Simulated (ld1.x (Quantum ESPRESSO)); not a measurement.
## Configuration tests for U (Z = 92) (PAW)

```json
{
 "Element": "uranium (U)",
 "Generator": "ld1.x (Quantum ESPRESSO) 7.5",
 "Type": "PAW",
 "Functional": "BLYP",
 "Relativity": "non-relativistic",
 "Frozen core": "[Xe] 4f14",
 "Valence charge": "24",
 "Reference configuration": "5d10 5f4 6s2 6p6 6d0 7s2 7p0",
 "Partial waves": "6s (bound): rcut 2.20, rcutus 2.45 bohr; 7s (bound): rcut 2.20, rcutus 2.45 bohr; 6p (bound): rcut 2.50, rcutus 3.30 bohr; 7p (bound, empty): rcut 2.50, rcutus 3.30 bohr; 5d (bound): rcut 1.30, rcutus 1.60 bohr; 6d (bound, empty): rcut 1.30, rcutus 1.60 bohr; 5f (bound): rcut 1.50, rcutus 1.80 bohr; 5f channel at 0.2 Ry: rcut 1.50, rcutus 1.80 bohr",
 "Local potential": "all-electron potential smoothed inside 1.40 bohr (lloc = -1)",
 "Core correction": "Bessel-smoothed model core inside 1.45 bohr",
 "Augmentation charge": "PSQ, inside the norm-conserving radii"
}
```

Energies are relative to the spin-unpolarised reference configuration 5d10 5f4 6s2 6p6 6d0 7s2 7p0; without spin polarisation the order of configurations can differ from experiment. Not all tests gave a result: test run stopped at test 5 of 7 (negative rho).

Its overlap operator is not positive definite in a basis up to 400 Ry (lowest eigenvalue s -0.07, p -0.58), so the file is unfit for use: the generalised eigenproblem breaks down once the basis is large enough, and its test numbers describe a broken file.

```json
{"valence configuration": "5d10 5f3 6s2 6p6 6d1 7s2 7p0", "charge": "0", "ΔE all-electron (eV)": "4.578", "error AE − PS (meV)": "-188"}
{"valence configuration": "5d10 5f3 6s2 6p6 6d1 7s1 7p0", "charge": "+1", "ΔE all-electron (eV)": "10.086", "error AE − PS (meV)": "-202"}
{"valence configuration": "5d10 5f3 6s2 6p6 6d1 7s0 7p0", "charge": "+2", "ΔE all-electron (eV)": "20.424", "error AE − PS (meV)": "-242"}
{"valence configuration": "5d10 5f3 6s2 6p6 6d1 7s1 7p1", "charge": "0", "ΔE all-electron (eV)": "6.651", "error AE − PS (meV)": "-192"}
```

ld1.x printed “convergence not achieved” for 2 of the counted tests; their residual had stalled under 1e-8, short of the target of 1e-14.

The ghost test of this file was not conclusive.

The calculation behind this took 5.2 s of wall time on one thread (processor not recorded).
